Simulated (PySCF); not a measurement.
Cm⁵¹⁺: ionisation energy

Cm⁵¹⁺ [Kr] 4d9 [4d3/2^4 4d5/2^5, M_J = 5/2] → Cm⁵²⁺ [Kr] 4d8 [4d3/2^4 4d5/2^4, M_J = 4], as a difference of total energies. Computed with PySCF 2.14 in an uncontracted even-tempered set (16 s from 7.7 bohr⁻², ratio 2.8; 14 p from 10 bohr⁻², ratio 2.8; 9 d from 10 bohr⁻², ratio 2.8; 3 f from 43 bohr⁻², ratio 3), with the two-component X2C-1e Hamiltonian. Correlated levels: [Ar] 3d10 frozen; the 90 highest virtual spinors dropped. "Screened" scales the spin-orbit matrix elements by Boettger's factors to mimic the two-electron term; Breit and QED terms are absent.

| method | ionisation energy (eV) |
| --- | --- |
| GHF (spin-free) | 3077.0 |
| GMP2 (spin-free) | 3077.5 |
| GHF (screened spin-orbit) | 3048.6 |
| GMP2 (screened spin-orbit) | 3049.1 |

Breit and QED terms and the two-electron picture change are absent.

The spin-free rows relax to the high-spin LS determinant and lack the spin-orbit shift.

The labels give the starting determinants; with spin-orbit coupling the two ends relaxed to ⟨J²⟩ = 8.75, ⟨L²⟩ = 6.29, ⟨S²⟩ = 1.04 and ⟨J²⟩ = 20.00, ⟨L²⟩ = 13.56, ⟨S²⟩ = 1.97.

For comparison: 3050 ± 4 eV (theoretical estimate listed by NIST; NIST Atomic Spectra Database, ionization energies).
